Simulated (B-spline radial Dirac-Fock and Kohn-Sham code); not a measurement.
## X-ray emission lines of Sg¹⁰⁺

System: seaborgium as Sg¹⁰⁺, configuration [Rn] 5f10 (tabulated as the ground configuration, which this calculation does not bear out).

Method: multi-electron Dirac-Fock with separately optimised hole states, Breit and Lamb-shift corrections added in first order. Computed with a radial B-spline solver. A line energy is the difference of two single-hole energies; the list is a selection of electric-dipole transitions between resolved j subshells. The model has no electron correlation.

| line | energy (eV) | wavelength (Å) |
| --- | --- | --- |
| Kβ2' (K-N3) | 163045.3 | 0.076043 |
| Kβ2'' (K-N2) | 162514.0 | 0.076291 |
| Kβ1 (K-M3) | 158372.2 | 0.078287 |
| Kβ3 (K-M2) | 156480.3 | 0.079233 |
| Kα1 (K-L3) | 140816.2 | 0.088047 |
| Kα2 (K-L2) | 132947.8 | 0.093258 |
| Lγ4 (L1-O3) | 32464.5 | 0.38191 |
| Lγ6 (L2-O4) | 31578.7 | 0.39262 |
| Lγ3 (L1-N3) | 31130.3 | 0.39827 |
| Lγ2 (L1-N2) | 30599.0 | 0.40519 |
| Lγ1 (L2-N4) | 30447.1 | 0.40721 |
| Lγ5 (L2-N1) | 29340.5 | 0.42257 |
| Lβ3 (L1-M3) | 26457.3 | 0.46862 |
| Lβ1 (L2-M4) | 26148.8 | 0.47415 |
| Lβ4 (L1-M2) | 24565.3 | 0.50471 |
| Lβ5 (L3-O5) | 23732.1 | 0.52243 |
| Lβ7 (L3-O1) | 23319.9 | 0.53167 |
| Lη (L2-M1) | 23055.9 | 0.53775 |
| Lβ2 (L3-N5) | 22669.4 | 0.54692 |
| Lβ15 (L3-N4) | 22578.8 | 0.54912 |
| Lβ6 (L3-N1) | 21472.1 | 0.57742 |
| Lα1 (L3-M5) | 18621.9 | 0.66580 |
| Lα2 (L3-M4) | 18280.4 | 0.67824 |
| Lℓ (L3-M1) | 15187.5 | 0.81636 |
| Mγ (M3-N5) | 5113.4 | 2.4247 |
| Mβ (M4-N6) | 4850.2 | 2.5563 |
| Mα1 (M5-N7) | 4533.9 | 2.7346 |
| Mα2 (M5-N6) | 4508.6 | 2.7499 |
| Mζ1 (M5-N3) | 3607.2 | 3.4371 |
| Mζ2 (M4-N2) | 3417.4 | 3.6281 |
